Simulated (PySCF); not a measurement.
## C₃H₆Si, SMILES `[C](C=C)[SiH3]` (charge 0, multiplicity 3)

These are PBE0-D3(BJ)/def2-TZVP (PySCF 2.14.0) values and carry that method's errors.

```
Quantity                                         Result
-----------------------------  ------------------------
highest occupied spin orbital                  -6.25 eV
dipole moment                                    0.87 D
total energy                               -407.0707 Ha
cost                           roughly 2.4 core-minutes
```

```xyz
10

C     -1.9397    -0.5116     0.1846
C     -1.1453     0.3595    -0.5297
C      0.2080     0.4695    -0.4177
Si     1.8970     0.1607     0.1477
H     -3.0115    -0.5362     0.0347
H     -1.5108    -1.1911     0.9110
H     -1.6444     1.0172    -1.2460
H      1.9472    -0.9556     1.1360
H      2.7564    -0.1972    -1.0111
H      2.4430     1.3849     0.7904
```
Charge 0, spin multiplicity 3.
